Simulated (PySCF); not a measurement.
C7H8FNSi.
Geometry (GFN2-xTB, Å), atoms numbered from 1 in this order:
```
atom  x, y, z in Å
C1     2.8314    0.4405   -0.2096
C2     1.9743   -0.4965   -0.5683
C3     0.6873   -0.7742    0.1404
C4    -0.4964   -0.3482   -0.7241
F5    -0.5443   -1.1723   -1.8465
Si6   -0.8017    1.5461   -1.1005
C7    -2.2643    0.9217   -0.0690
C8    -1.8300   -0.3505    0.0094
C9    -2.4009   -1.4695    0.6300
N10   -2.8399   -2.3995    1.1407
H11    3.7415    0.6193   -0.7557
H12    2.6679    1.0576    0.6593
H13    2.1555   -1.1052   -1.4435
H14    0.6411   -0.2234    1.0824
H15    0.5987   -1.8450    0.3515
H16    0.1114    2.4698   -0.4397
H17   -1.0689    1.8295   -2.5022
H18   -3.1716    1.3060    0.3688
```

Computed at PBE0/pcSseg-1 (PySCF, non-relativistic), with Q(14N) = 0.02044 b: N10, 14N (I = 1): χzz = -4.794 MHz, η = 0.049.

Q: Where would the pure quadrupole (NQR) lines of 14N at N10 fall for the rigid, isolated species?

A: From ν± = (3/4)|χ|(1 ± η/3) and ν0 = |χ|η/2: ν+ 3.654 MHz, ν− 3.537 MHz, ν0 0.117 MHz (nitrile nitrogen).

In a crystal, neighbours and librations shift these lines. GFN2-xTB bond lengths can be off by several hundredths of an ångström, more for odd bonds, and the gradients follow them. The small basis limits the accuracy of the gradients.

These values come from a run that also computed NMR shieldings. Hardware: Arm Neoverse V2, one thread, on a shared host. Cost: 55 s of wall time (with the writing of density and orbital grids), 0.92 GiB resident at most.

One conformer stands for the species.
